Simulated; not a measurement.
The potassium ion K2+, configuration [Ne] 3s2 3p5 (the NIST ground configuration). Method: non-relativistic Kohn-Sham, r2SCAN, spin-polarised, spherical densities, point nucleus; open shells are filled with parallel spins first; meta-GGA in the generalised Kohn-Sham scheme; computed with a radial shooting solver on a logarithmic mesh with Libxc functionals.

Normalised radial functions P(r) = r R(r), r in bohr:

r	2p up	3p down
0.002645	0.0015	0.0005
0.003362	0.0024	0.0008
0.00424	0.0037	0.0012
0.00539	0.0060	0.0020
0.006798	0.0093	0.0031
0.008642	0.0148	0.0049
0.01099	0.0235	0.0078
0.01385	0.0363	0.0121
0.01761	0.0567	0.0188
0.02239	0.0876	0.0291
0.02824	0.1320	0.0437
0.0359	0.1988	0.0658
0.04527	0.2903	0.0959
0.05755	0.4200	0.1384
0.07316	0.5908	0.1938
0.09226	0.7951	0.2586
0.1173	1.0382	0.3328
0.1491	1.2887	0.4024
0.188	1.4973	0.4463
0.239	1.6243	0.4409
0.3015	1.6110	0.3590
0.3832	1.4336	0.1771
0.4872	1.1162	-0.0955
0.6144	0.7509	-0.4070
0.781	0.4106	-0.7074
0.985	0.1871	-0.8889
1.252	0.0626	-0.9065
1.592	0.0147	-0.7583
2.007	0.0024	-0.5252
2.552	0.0002	-0.2858
3.244	0.0000	-0.1182
4.091	0.0000	-0.0367

2p up: eigenvalue -307.29 eV, 0 radial nodes, <r> = 0.351 bohr, 90 % of the charge inside 0.578 bohr. 3p down: eigenvalue -38.877 eV, 1 radial node at r = 0.451 bohr, <r> = 1.36 bohr, 90 % of the charge inside 2.09 bohr.

The run behind this took 0.12 s (wall time) on one thread (processor not recorded).
